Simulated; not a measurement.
Ionisation ladder of calcium, from Ca I to Ca VIII. Each ion is in the ground configuration listed by NIST, and IE = E(next ion) - E(this ion). All-electron calculation, Dirac Kohn-Sham, PBE, spin-unpolarised, spherical densities, point nucleus; open shells fill j = l - 1/2 first. Program: a radial shooting solver on a logarithmic mesh with Libxc functionals.

species  configuration  E (hartree)  IE, Delta-SCF (eV)  -e(HOMO) (eV)   HOMO  <r> HOMO (bohr)  IE, NIST (eV)       kind  error (eV)
Ca I          [Ar] 4s2   -680.32968               6.309          3.766  4s1/2             4.02          6.113       exp.      +0.196
Ca II         [Ar] 4s1   -680.09782              11.820          8.965  4s1/2             3.60         11.872       exp.      -0.052
Ca III            [Ar]   -679.66344              51.118         42.926  3p3/2             1.26         50.913       exp.      +0.205
Ca IV     [Ne] 3s2 3p5   -677.78489              68.273         59.508  3p3/2             1.21         67.273  semi-emp.      +1.000
Ca V      [Ne] 3s2 3p4   -675.27591              86.495         77.215  3p3/2             1.16           84.3  semi-emp.      +2.155
Ca VI     [Ne] 3s2 3p3   -672.09727              105.68         95.935  3p3/2             1.12          108.8  semi-emp.        -3.1
Ca VII    [Ne] 3s2 3p2   -668.21373              126.30         116.11  3p1/2             1.08          127.2  semi-emp.        -0.9
Ca VIII   [Ne] 3s2 3p1   -663.57239              147.14         136.61  3p1/2             1.05          147.2       exp.        -0.1

Reference values: NIST Atomic Spectra Database (exp. = measured, semi-emp. = semi-empirical, theory = theoretical value adopted there). Errors are taken from the NIST values before rounding. The ionisation energy per charge of the ion left behind rises most, in proportion, at Ca III ([Ar]), from 5.910 to 17.039 eV. Against the entries that are not theoretical the mean signed error is +0.4 % and the largest +3.2 %. Spin polarisation and multiplet splitting are left out, so open shells lie too high by an amount that depends on their filling.

Beside tabulated values, note that spin-unpolarised runs miss the spin-polarisation part of the exchange energy of open shells.

Timing: 9 timed runs behind this took 0.04 to 2.5 s of wall time each (median 0.05 s), on one thread (processor not recorded).
